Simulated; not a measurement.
Abstraction of H: SbH(CH3)2 + C3H8BO → Sb(CH3)2 + C3H9BO

Gas-phase species: SbH(CH3)2, singlet; C3H8BO `[BH]OC(C)C`, doublet; Sb(CH3)2, doublet; C3H9BO `BOC(C)C`, singlet. A radical takes H: the energy is the difference in strength between the Sb–H bond broken and the B–H bond made.

Shapes, held fixed at every level: PBE0-D4/def2-TZVP. Flexible molecules stand in one conformer, not always the lowest. Programs: an electronic-structure code. The zero-point and thermal change to 298 K, harmonic and unscaled (PBE0-D4/def2-TZVP), is +7.9 kJ/mol.

```tsv
level	kind	ΔH(298 K) (kJ/mol)	less CCSD(T)/def2-TZVPP
MP2/def2-SVP	perturbation theory	-160.0	-7.9
MP2/def2-TZVPP	perturbation theory	-154.6	-2.5
HF/def2-SVP	Hartree–Fock	-155.7	-3.6
SPW92/def2-TZVPP	LDA	-143.2	+8.9
PBE-D4/def2-TZVPP	GGA	-142.8	+9.3
BHLYP-D4/def2-TZVPP	global hybrid	-155.9	-3.8
B2PLYP/def2-TZVPP	double hybrid	-154.4	-2.3
CCSD(T)/def2-TZVPP	coupled cluster or CI	-152.1	0.0
```

The highest level, CCSD(T)/def2-TZVPP, gives ΔH(298 K) = -152.1 kJ/mol; the levels span -160.0 to -142.8. The column of differences is taken from that level and isn't an error. No measured value is set beside it here. Open shells run unrestricted. For atoms past krypton def2 sets carry core potentials with scalar relativity. Outer-core shells of Sb are correlated, in sets that cover them unevenly.

Cost: 28 timed runs behind this (inputs of 9 to 14 atoms) took 0.95 s to 3.9 min of wall time each (median 5.3 s), on 2 to 4 threads of AMD EPYC 7R13 (where recorded), plus one NVIDIA H100 GPU for 3 of the runs. Some hosts and some GPUs were shared with other jobs. The program was a development build.
